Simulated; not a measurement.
The numbers below are computed, except where a source is named.
Species: the moscovium ion Mc5+. Configuration: [Rn] 5f13 6d10 7s1 (not the ground configuration). Level of theory: scalar-relativistic Kohn-Sham, PBE, spin-polarised, spherical densities, finite nucleus; open shells are filled with parallel spins first (spin-orbit coupling, left out, can overturn this in heavy ions); Fermi nuclear charge, rms radius 6.1 fm (estimated from 0.836 A^(1/3) + 0.57 fm) (a radial shooting solver on a logarithmic mesh with Libxc functionals).

Radial electron density D(r) = 4 pi r^2 rho(r):

| r (bohr) | D(r) (e/bohr) | spin D(r) |
|---|---|---|
| 0.002295 | 149.3 | 0.00942 |
| 0.002672 | 161.3 | 0.00952 |
| 0.003086 | 171.1 | 0.00931 |
| 0.003592 | 179.3 | 0.00871 |
| 0.004182 | 184.3 | 0.00768 |
| 0.004868 | 185.8 | 0.00623 |
| 0.005622 | 183.6 | 0.00454 |
| 0.006545 | 177.9 | 0.00263 |
| 0.00762 | 169.6 | 0.000904 |
| 0.00887 | 160.8 | -0.000184 |
| 0.01033 | 154.1 | -0.000131 |
| 0.01193 | 152.5 | 0.00136 |
| 0.01388 | 158.1 | 0.00458 |
| 0.01616 | 172.4 | 0.00908 |
| 0.01882 | 193.9 | 0.0137 |
| 0.02191 | 217.6 | 0.0168 |
| 0.0253 | 235.9 | 0.0165 |
| 0.02945 | 243.8 | 0.0122 |
| 0.03429 | 236.6 | 0.00568 |
| 0.03991 | 217.9 | 0.00195 |
| 0.04647 | 198.7 | 0.00828 |
| 0.05366 | 192.2 | 0.0291 |
| 0.06247 | 203.9 | 0.0682 |
| 0.07273 | 227.4 | 0.123 |
| 0.08467 | 243.1 | 0.194 |
| 0.09857 | 234.2 | 0.296 |
| 0.1138 | 204.9 | 0.432 |
| 0.1325 | 174.5 | 0.604 |
| 0.1543 | 167.8 | 0.725 |
| 0.1796 | 182.8 | 0.683 |
| 0.2091 | 191.0 | 0.448 |
| 0.2415 | 170.8 | 0.168 |
| 0.2811 | 127.4 | 0.0411 |
| 0.3272 | 90.86 | 0.239 |
| 0.381 | 79.10 | 0.724 |
| 0.4435 | 81.80 | 1.34 |
| 0.5122 | 79.50 | 1.86 |
| 0.5963 | 66.00 | 2.13 |
| 0.6942 | 49.03 | 1.92 |
| 0.8081 | 36.56 | 1.29 |
| 0.9333 | 29.50 | 0.622 |
| 1.087 | 23.94 | 0.280 |
| 1.265 | 18.23 | 0.410 |
| 1.472 | 12.42 | 0.726 |
| 1.714 | 7.392 | 0.865 |
| 1.98 | 3.910 | 0.729 |
| 2.305 | 1.665 | 0.443 |
| 2.683 | 0.5695 | 0.198 |
| 3.124 | 0.1494 | 0.0644 |
| 3.636 | 0.02836 | 0.0146 |
| 4.199 | 0.004126 | 0.00243 |
| 4.889 | 0.0003511 | 0.000232 |

D(r) has 5 maxima, at r = 0.00479, 0.0297, 0.0874, 0.204, 0.462 bohr, and minima at 0.0116, 0.0528, 0.148, 0.384 bohr, inside which lie 1.76, 10.43, 30.25, 62.73 electrons.

The run behind this needed 0.29 s on one thread (processor not recorded).
